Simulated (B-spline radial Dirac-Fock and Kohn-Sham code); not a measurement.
# X-ray scattering factor of Po⁶³⁺

System: the Po⁶³⁺ ion, 1s2 2s2 2p6 3s2 3p6 3d3.

Input file task.json (cfg lists n, l and occupation; rrms is the nuclear radius in fm):

```json
{"items": [{
  "Z": 84,
  "q": 63,
  "cfg": [[1, 0, 2], [2, 0, 2], [2, 1, 6], [3, 0, 2], [3, 1, 6], [3, 2, 3]],
  "A": 209,
  "rrms": 5.5628,
  "do": ["scatter"],
  "s": [0.0, 0.05, 0.1, 0.15, 0.2, 0.25, 0.3, 0.35, 0.4, 0.45, 0.5, 0.6, 0.7, 0.8, 0.9, 1.0, 1.1, 1.2, 1.4, 1.6, 1.8, 2.0, 2.5, 3.0, 3.5, 4.0, 5.0, 6.0],
  "pz": [0, 0.1, 0.2, 0.3, 0.4, 0.5, 0.6, 0.8, 1.0, 1.2, 1.4, 1.6, 1.8, 2.0, 2.5, 3.0, 4.0, 5.0, 7.0, 10.0, 15.0, 20.0, 30.0, 40.0, 60.0, 100.0],
  "hv_scatter": [1000, 2000, 10000, 17479.3, 20000, 30000, 50000, 500000]
}]}
```

Command: `python xray_run.py task.json out`

Method: relativistic Hartree-Fock (Dirac-Fock) wave functions, averaged over the configuration. Computed with a B-spline atomic structure program. f₀ is the Fourier transform of the spherical electron density, S the Waller-Hartree incoherent function, and s = sin θ/λ. The electron scattering factor follows from the Mott-Bethe formula f_e = 0.023934 Å⁻¹·(Z − f₀)/s².

```csv
s (Å⁻¹),f₀,S,f_e (Å)
0,21.000,0.000,–
0.05,20.994,0.006,603.197
0.1,20.975,0.025,150.845
0.15,20.943,0.056,67.076
0.2,20.899,0.100,37.756
0.25,20.843,0.155,24.186
0.3,20.774,0.223,16.814
0.35,20.694,0.302,12.369
0.4,20.601,0.393,9.484
0.45,20.497,0.494,7.506
0.5,20.382,0.607,6.091
0.6,20.119,0.862,4.247
0.7,19.814,1.154,3.135
0.8,19.471,1.480,2.413
0.9,19.092,1.835,1.918
1,18.683,2.216,1.563
1.1,18.246,2.616,1.301
1.2,17.785,3.034,1.101
1.4,16.809,3.901,0.820
1.6,15.786,4.787,0.638
1.8,14.747,5.667,0.512
2,13.718,6.523,0.421
2.5,11.336,8.480,0.278
3,9.384,10.125,0.198
3.5,7.921,11.472,0.149
4,6.884,12.573,0.115
5,5.622,14.256,0.075
6,4.813,15.520,0.053
```

f₀ starts at the number of electrons, 21, and has fallen to half at s ≈ 2.71 Å⁻¹. The sum of ⟨r²⟩ over the electrons is 0.3429 bohr². For an ion f_e diverges as s goes to zero, because of the net charge.
